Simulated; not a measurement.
Final energies of Al(Et)2 (C[CH2][Al][CH2]C) in kcal/mol relative to the state "doublet", each level at its own relaxed geometry (unnamed code in def2-TZVP; the program runs unrestricted). An optimiser finds the nearest stationary point, so a lower structure may exist.

The multiplicity alone is fixed; the levels may sit in different spatial states of the open shells.

The structure taken as zero, at PBE0/def2-TZVP:

```xyz
15

Al     0.7958     0.9264     0.3878
C      1.6204    -0.7369     1.0920
C      1.0365    -2.0444     0.5566
H      1.5130    -0.6903     2.1853
H      2.7021    -0.6948     0.9198
H      1.1718    -2.1364    -0.5247
H     -0.0374    -2.1188     0.7482
H      1.5066    -2.9222     1.0127
C     -0.9580     0.7906    -0.5275
C     -1.5999     2.0628    -1.0702
H     -1.6287     0.2972     0.1916
H     -0.8210     0.0533    -1.3318
H     -0.9623     2.5495    -1.8132
H     -1.7739     2.7956    -0.2776
H     -2.5649     1.8683    -1.5492
```
Charge 0, spin multiplicity 2.

Some of these ends are very flat (a mode under 20 cm⁻¹), so their symmetry is not resolved and earns no star.

```
state                        ends at PBE0 as   PBE  r2SCAN  B3LYP (VWN5)  PBE0
-------  -----------------------------------  ----  ------  ------------  ----
quartet   bonds of the start, bent, 91° (C1)  69.6    68.5          74.4  72.1
doublet  bonds of the start, bent, 118° (C1)   0.0     0.0           0.0   0.0
```
